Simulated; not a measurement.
Reactions of C$_{3}$H$_{7}$OSb (`CC1O[CH]1[SbH2]`).

Calculated with an electronic-structure code (gas phase, PBE0-D4/def2-TZVP geometries, no zero-point term in ΔE). CCSD(T)/CBS adds triple-zeta CCSD(T) − MP2 to the extrapolated MP2 energy (def2 sets, frozen cores). This one scheme is used for every species, atoms too. DFT in def2-TZVPP. Open shells (•) are unrestricted, without spin–orbit coupling. Spin–orbit coupling would lower the free atoms: a little for C, O. def2 core potentials past Kr. Bonds to Sb, Te are less sure, by a few kJ/mol each and by 10 to 20 or more in all where they break to atoms, as the def2 sets lack core-valence functions. One conformer a species, not always the lowest.

```tsv
reaction	CCSD(T)/CBS(def2) (eV)
`C[C@H]1O[C@@H]1[SbH2]` → 3 C• + 7 H• + O• + Sb•	44.53
`C[C@H]1O[C@@H]1[SbH2]` + CH₃SH → `C[S][SbH2]` + `CC1CO1`	-0.72
`C[C@H]1O[C@@H]1[SbH2]` + `CCN` → `CC[NH][SbH2]` + `CC1CO1`	?
`C[C@H]1O[C@@H]1[SbH2]` → `C[CH]1C[O][SbH]1`	?
`C[C@H]1O[C@@H]1[SbH2]` + `N[SiH3]` → `[SiH3][NH][SbH2]` + `CC1CO1`	-0.19
`C[C@H]1O[C@@H]1[SbH2]` + H–F → `C[C@@H]1O[C@H]1F` + stibine	0.33
`C[C@H]1O[C@@H]1[SbH2]` + H₂Te → `[SbH2][TeH]` + `CC1CO1`	?
`C[C@H]1O[C@@H]1[SbH2]` + H₂ → `CC1CO1` + stibine	-0.46
`C[C@H]1O[C@@H]1[SbH2]` + `C#CO` → `C#C[O][SbH2]` + `CC1CO1`	-0.46
```

(1) Fill in the missing values. (An estimate is asked.)

Largest T1 diagnostic: 0.015, for `C#C[O][SbH2]`.

Answers

(1) Computed: `C[C@H]1O[C@@H]1[SbH2]` + `CCN` → `CC[NH][SbH2]` + `CC1CO1`: -0.13 eV; `C[C@H]1O[C@@H]1[SbH2]` → `C[CH]1C[O][SbH]1`: -1.17 eV; `C[C@H]1O[C@@H]1[SbH2]` + H₂Te → `[SbH2][TeH]` + `CC1CO1`: -1.13 eV.

Wall times of runs on species here (2 to 12 atoms): PBE0-D4/def2-TZVPP single point (17 runs), 0.05 to 6 s each; PBE0-D4/def2-TZVP relaxation (17 runs), 0.15 to 77 s each; CCSD(T)/def2-TZVPP single point (17 runs), 0.1 s to 6.9 min each; PBE0-D4/def2-TZVP vibrational analysis (14 runs), 0.15 s to 3.2 min each. They ran on 2 to 4 threads of various AMD EPYC, Arm Neoverse and Intel Xeon processors (where recorded). Some hosts were shared with other jobs. The program was a development build.
